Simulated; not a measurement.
The numbers below are computed, except where a source is named.
Isoelectronic series with 34 electrons, each ion in its NIST ground configuration. Level of theory: scalar-relativistic Kohn-Sham, PBE, spin-polarised, spherical densities, finite nucleus; open shells are filled with parallel spins first (spin-orbit coupling, left out, can overturn this in heavy ions); Fermi nuclear charge, rms radius of each element as measured or else 0.836 A^(1/3) + 0.57 fm (a radial shooting solver on a logarithmic mesh with Libxc functionals). Total energies (hartree) and mean radii <r> (bohr):

| ion | configuration | E (hartree) | 4p down | 4p up |
|---|---|---|---|---|
| Re41+ | [Ar] 3d10 4s2 4p4 | -15612.6981 | 0.4032 | 0.4030 |
| Os42+ | [Ar] 3d10 4s2 4p4 | -16101.7626 | 0.3955 | 0.3954 |
| Ir43+ | [Ar] 3d10 4s2 4p4 | -16599.9150 | 0.3882 | 0.3880 |
| Pt44+ | [Ar] 3d10 4s2 4p4 | -17107.1766 | 0.3810 | 0.3809 |
| Au45+ | [Ar] 3d10 4s2 4p4 | -17623.7048 | 0.3741 | 0.3740 |
| Hg46+ | [Ar] 3d10 4s2 4p4 | -18149.5728 | 0.3675 | 0.3674 |
| Tl47+ | [Ar] 3d10 4s2 4p4 | -18684.9428 | 0.3610 | 0.3609 |
| Pb48+ | [Ar] 3d10 4s2 4p4 | -19229.8907 | 0.3548 | 0.3547 |
| Bi49+ | [Ar] 3d10 4s2 4p4 | -19784.5715 | 0.3488 | 0.3487 |
| Po50+ | [Ar] 3d10 4s2 4p4 | -20349.0626 | 0.3429 | 0.3428 |
| At51+ | [Ar] 3d10 4s2 4p4 | -20923.6821 | 0.3373 | 0.3372 |
| Rn52+ | [Ar] 3d10 4s2 4p4 | -21508.0148 | 0.3318 | 0.3317 |
| Fr53+ | [Ar] 3d10 4s2 4p4 | -22102.9658 | 0.3264 | 0.3263 |
| Ra54+ | [Ar] 3d10 4s2 4p4 | -22708.2846 | 0.3212 | 0.3211 |
| Ac55+ | [Ar] 3d10 4s2 4p4 | -23324.4402 | 0.3162 | 0.3161 |
| Th56+ | [Ar] 3d10 4s2 4p4 | -23950.7872 | 0.3113 | 0.3112 |
| Pa57+ | [Ar] 3d10 4s2 4p4 | -24588.7884 | 0.3066 | 0.3065 |
| U58+ | [Ar] 3d10 4s2 4p4 | -25236.9051 | 0.3019 | 0.3018 |
| Np59+ | [Ar] 3d10 4s2 4p4 | -25897.4989 | 0.2974 | 0.2973 |
| Pu60+ | [Ar] 3d10 4s2 4p4 | -26568.2933 | 0.2930 | 0.2930 |

Time and hardware: 20 timed runs behind this took 0.21 to 0.25 s of wall time each (median 0.23 s), on one thread (processor not recorded).
